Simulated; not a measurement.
Results of a calculation; reference values are marked as such.
Po4+, 80 electrons, occupied as [Hg] (the NIST ground configuration). Level of theory: scalar-relativistic Kohn-Sham, OLYP, spin-polarised, spherical densities, finite nucleus; Fermi nuclear charge, rms radius 5.5628 fm (a radial shooting solver on a logarithmic mesh with Libxc functionals).

X-ray form factor f0, the Fourier transform of the density (f0(0) = 80):

sin(theta)/lambda (1/angstrom)  f0 (electrons)
0.05                                    79.324
0.1                                     77.401
0.15                                    74.511
0.2                                     71.008
0.25                                    67.227
0.3                                     63.425
0.4                                     56.343
0.5                                     50.302
0.6                                     45.270
0.8                                     37.412
1                                       31.333
1.25                                    25.291
1.5                                     20.795
2                                       15.636

The calculation behind this took 0.28 s (wall time) on one thread (processor not recorded).
